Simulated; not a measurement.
The numbers below are computed, except where a source is named.
Valence configurations of Ra (all share [Rn]). Code: a radial shooting solver on a logarithmic mesh with Libxc functionals. Model: scalar-relativistic Kohn-Sham, PBE, spin-polarised, spherical densities, finite nucleus; open shells are filled with parallel spins first (spin-orbit coupling, left out, can overturn this in heavy ions); Fermi nuclear charge, rms radius 5.7211 fm. Energies are relative to 7s2; eigenvalues in eV for spin up.

| valence | E (eV) | moment (Bohr magnetons) | e(5f) | e(6d) | e(7p) | e(7s) |
|---|---|---|---|---|---|---|
| 7s2 | 0.000 | 0 | - | - | - | -3.280 |
| 7s1 7p1 | 1.961 | 2 | - | - | -1.830 | -4.292 |
| 6d0.5 7s1.5 | 0.878 | 1 | - | -1.372 | - | -3.377 |
| 7p2 | 4.411 | 2 | - | - | -2.336 | - |
| 6d1 7s1 | 1.556 | 2 | - | -1.376 | - | -3.414 |
| 6d2 | 3.581 | 2 | - | -1.234 | - | - |
| 7s1.5 7p0.5 | 1.044 | 1 | - | - | -1.494 | -3.842 |
| 5f2 | 9.420 | 2 | -0.529 | - | - | - |

NIST lists [Rn] 7s2 as the ground configuration; this level of theory agrees among the configurations tried. The energies are those of spherical high-spin densities, not of single terms.

Cost: 8 timed runs behind this took 0.33 to 0.48 s of wall time each (median 0.34 s), on one thread of Arm Neoverse V2. The hosts were shared, so the times are rough.
